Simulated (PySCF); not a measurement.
## Telling isomers of C$_{3}$H$_{10}$N$_{2}$O$_{2}$Si$_{2}$ apart by NMR

Computational details: GFN2-xTB geometry, GIAO PBE0/pcSseg-1 shieldings, in PySCF 2.14.0 with density-fitted response routines (relativity neglected, one computed conformer, isolated molecule, averaged over atoms made equivalent by symmetry, fast rotation or ring inversion).

References, each an isolated molecule treated in the same way: TMS for ¹H (σref 31.72) and ¹³C (σref 186.93). Where no couplings were computed, multiplicities follow the n + 1 count of equivalent neighbours, and m marks all less simple cases (inequivalent or close neighbours, rings, F or P nearby). Acid and N–H amide carbonyl carbons lie up to 10 ppm further downfield in solution (hydrogen bonding). Shifts are as computed. Against solution values, carbons near 30 ppm lie about +3 ppm off and those near 130 ppm about +5 ppm. Of 1309 compounds with measured shifts, 239 miss one by over three times the rms of a fit or turn the order of signals round; such compounds aren't used in these exercises. OH and NH positions are gas-phase values without hydrogen bonding to other molecules.

(1) Tabulate the signals of `CO[C@@H](C#N)[Si@H](N)O[SiH3]`, `N[Si@@H]1CO[C@@H](C=O)[SiH2]N1`, `C/C(C=O)=N\N[SiH2]O[SiH3]`, `C=N[SiH2][Si@H](OC)C(N)=O` and their relative energies.

(2) What is the quickest way to tell N[Si@@H]1CO[C@@H](C=O)[SiH2]N1 from C=N[SiH2][Si@H](OC)C(N)=O?

(3) What is the quickest way to tell C/C(C=O)=N\N[SiH2]O[SiH3] from C=N[SiH2][Si@H](OC)C(N)=O?

(4) What is the quickest way to tell CO[C@@H](C#N)[Si@H](N)O[SiH3] from C/C(C=O)=N\N[SiH2]O[SiH3]?

## Answers

(1) 
| SMILES | carbon types | δC | δH | E rel. (kcal/mol) |
| --- | --- | --- | --- | --- |
| CO[C@@H](C#N)[Si@H](N)O[SiH3] | 1×C 1×CH 1×CH3 | 122.2, 62.4, 62.0 | 5.29 (s, 3H), 5.13 (d, 1H), 3.64 (s, 3H), 3.42 (d, 1H), 1.07 (br s, 2H) | 0.0 |
| N[Si@@H]1CO[C@@H](C=O)[SiH2]N1 | 2×CH 1×CH2 | 209.8, 86.8, 63.3 | 10.18 (d, 1H), 5.07 (m, 1H), 4.90 (m, 1H), 4.78 (m, 1H), 4.19 (m, 1H), 4.07 (m, 1H), 3.32 (m, 1H), 0.71 (br s, 2H), -0.07 (br s, 1H) | 7.1 |
| C/C(C=O)=N\N[SiH2]O[SiH3] | 1×C 1×CH 1×CH3 | 195.8, 148.8, 4.6 | 9.41 (s, 1H), 5.75 (br s, 1H), 5.43 (s, 2H), 5.26 (s, 3H), 1.89 (s, 3H) | 9.3 |
| C=N[SiH2][Si@H](OC)C(N)=O | 1×C 1×CH2 1×CH3 | 184.2, 173.2, 54.2 | 8.76 (m, 1H), 8.64 (m, 1H), 5.79 (br s, 2H), 5.48 (m, 1H), 5.22 (m, 1H), 5.05 (m, 1H), 4.02 (s, 3H) | 24.5 |

Energies are electronic energies at PBE0/pcSseg-1 on these geometries, without zero-point or thermal terms, each for the one conformer computed, which needn't be the lowest.

(2) Both give the same number of carbon signals, but DEPT or the intensities differ. The first has an aldehyde carbonyl carbon (CH) at 209.8 ppm, the second a carbonyl carbon (C) at 184.2 ppm. In the proton spectra the most deshielded non-exchanging signals are 10.18 (d, 1H) and 8.76 (m, 1H).

(3) Both give the same number of carbon signals, but DEPT or the intensities differ. The first has an aldehyde carbonyl carbon (CH) at 195.8 ppm, the second a C=N carbon (CH2) at 173.2 ppm. Their most deshielded carbons lie at 195.8 and 184.2 ppm. In the proton spectra the most deshielded non-exchanging signals are 9.41 (s, 1H) and 8.76 (m, 1H).

(4) Both give the same number of carbon signals, with the same numbers of each carbon type, so the positions decide. The first has an sp3 CH bonded to O and Si, α to a nitrile at 62.4 ppm, the second an aldehyde carbonyl carbon (CH) at 195.8 ppm. Their most deshielded carbons lie at 122.2 and 195.8 ppm. In the proton spectra the most deshielded non-exchanging signals are 5.29 (s, 3H) and 9.41 (s, 1H).

Run times: 4 timed runs behind this (PBE0/pcSseg-1 NMR shielding; inputs of 19 atoms) needed 68 s to 1.9 min of wall time each, on one thread of Arm Neoverse N1 or Arm Neoverse V1. The hosts were shared with other jobs.
